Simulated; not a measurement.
Results of a calculation; reference values are marked as such.
Species: Ra13+. Configuration: [Xe] 4f14 5d7 (the NIST ground configuration).

Code: a radial shooting solver on a logarithmic mesh with Libxc functionals. Model: Dirac Kohn-Sham, exchange-only PBE, spin-unpolarised, spherical densities, finite nucleus; open shells fill j = l - 1/2 first; Fermi nuclear charge, rms radius 5.7211 fm.

Energy parts (eV):
total: -679859.13
kinetic: 813838.50
electron-nucleus: -1722121.22
Hartree: 240092.87
exchange: -11669.28

Orbitals (lengths in bohr, moments of r in powers of bohr; <r^-3> diverges for s and p1/2):
orbital  occ.  eigenvalue (eV)      <r>  <r^-3>       <r^4>
1s1/2       2        -104121.4  0.01457       -   2.478e-07
2s1/2       2        -19295.17  0.06046       -  0.00003436
2p1/2       2        -18600.84  0.04921       -  0.00001987
2p3/2       4        -15525.45  0.05889   30090  0.00003508
3s1/2       2        -4946.691   0.1572       -    0.001227
3p1/2       2        -4628.408   0.1480       -    0.001047
3p3/2       4        -3928.141   0.1655    7323    0.001587
3d3/2       4        -3410.767   0.1431    1297    0.001017
3d5/2       6        -3265.470   0.1483    1023    0.001148
4s1/2       2        -1373.085   0.3435       -     0.02552
4p1/2       2        -1231.076   0.3426       -     0.02627
4p3/2       4        -1052.371   0.3780    1885     0.03854
4d3/2       4        -822.3890   0.3770   309.7     0.04165
4d5/2       6        -789.1145   0.3879   238.2     0.04642
4f5/2       6        -487.9562   0.3827   56.83     0.05394
4f7/2       8        -479.6360   0.3882   53.49     0.05688
5s1/2       2        -445.8086   0.7204       -      0.4672
5p1/2       2        -391.7833   0.7504       -      0.5617
5p3/2       4        -349.9826   0.8212   444.0      0.7992
5d3/2       4        -268.6555   0.9088   62.38       1.252
5d5/2       3        -262.0138   0.9308   48.04       1.373

The highest occupied level is 5d5/2 at -262.01 eV. The electron density at the nucleus is 4.433e+06 e/bohr^3. The density falls to 0.001 e/bohr^3 at r = 2.12 bohr. For comparison, the ionisation energy in NIST's Atomic Spectra Database is 274 eV (theoretical). In exact Kohn-Sham theory the highest level is minus the ionisation energy, but local and semilocal functionals leave it too shallow, through self-interaction and a potential that decays too fast; potentials with the right tail come closer.

Beside tabulated values, note that spin-unpolarised runs miss the spin-polarisation part of the exchange energy of open shells.

Timing: the run behind this took 0.14 s on one thread (processor not recorded).
